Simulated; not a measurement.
Reactions of C₄H₁₁AlO (`CC(C)(C)[O][AlH2]`).

Isolated molecules relaxed with PBE0-D4/def2-TZVP; ΔE leaves out vibrations. CCSD(T)/CBS adds triple-zeta CCSD(T) − MP2 to the extrapolated MP2 energy (def2 sets, frozen cores). This one scheme is used for every species. Double bonds are as drawn, so ΔE can hold a change between cis and trans. DFT in def2-TZVPP. For Br, Mg, Se outer-core shells are correlated without core-valence functions, which leaves a few kJ/mol of doubt a bond. Scalar relativity is left out up to krypton. One conformer a species, not always the lowest.

```tsv
reaction	MP2/CBS(def2) (kcal/mol)	PBE0-D4 (kcal/mol)	PBE-D4 (kcal/mol)	CCSD/CBS(def2) (kcal/mol)	CCSD(T)/CBS(def2) (kcal/mol)
`CC(C)(C)[O][AlH2]` + `OP[SiH3]` → `O[P]([AlH2])[SiH3]` + tert-butanol	23.0	19.1	18.3	22.9	22.3
`CC(C)(C)[O][AlH2]` + propene → `C=[C](C)[AlH2]` + tert-butanol	33.0	31.2	30.8	33.1	32.7
`CC(C)(C)[O][AlH2]` + HBr → `CC(C)(C)Br` + `[OH][AlH2]`	-11.2	-7.0	-7.4	-8.1	-8.5
`CC(C)(C)[O][AlH2]` + `SBS` → `CSBS` + `CC(C)[O][AlH2]`	5.9	4.5	3.8	5.8	5.9
`CC(C)(C)[O][AlH2]` + `FC(F)(F)[SeH]` → `C[Se]C(F)(F)F` + `CC(C)[O][AlH2]`	1.9	1.4	0.9	1.9	2.0
`CC(C)(C)[O][AlH2]` + `[F][Mg][SH]` → `C[S][Mg][F]` + `CC(C)[O][AlH2]`	12.0	10.4	9.6	11.6	11.8
`CC(C)(C)[O][AlH2]` + `C=C(F)F` → `FC(F)=[CH][AlH2]` + tert-butanol	26.0	24.2	23.8	26.2	25.9
`CC(C)(C)[O][AlH2]` + `CC(C)CO` → `CC(C)COC(C)(C)C` + `[OH][AlH2]`	-3.8	-2.2	-2.1	-2.7	-3.1
`CC(C)(C)[O][AlH2]` + `F/C=C\S` → `F/C=C/[S][AlH2]` + tert-butanol	6.6	5.0	5.3	8.6	7.6
`CC(C)(C)[O][AlH2]` + `C[SiH2]N(C)C` → `CN(C)[SiH](C)C` + `CC(C)[O][AlH2]`	-6.8	-7.9	-8.1	-7.0	-6.7
```

Largest T1 diagnostic: 0.014, for `O[P]([AlH2])[SiH3]`.

Wall times of runs on species here (2 to 27 atoms): PBE-D4/def2-TZVPP single point (24 runs), 0.5 to 9.5 s each on 2 to 4 threads, plus one NVIDIA H100 GPU for 5 of the runs; PBE0-D4/def2-TZVP vibrational analysis (18 runs), 3.5 s to 4.1 min each on 2 to 4 threads, plus one NVIDIA H100 GPU for 2 of the runs. They ran on various AMD EPYC, Arm Neoverse and Intel Xeon processors (where recorded). Some hosts and some GPUs were shared with other jobs. The program was a development build.
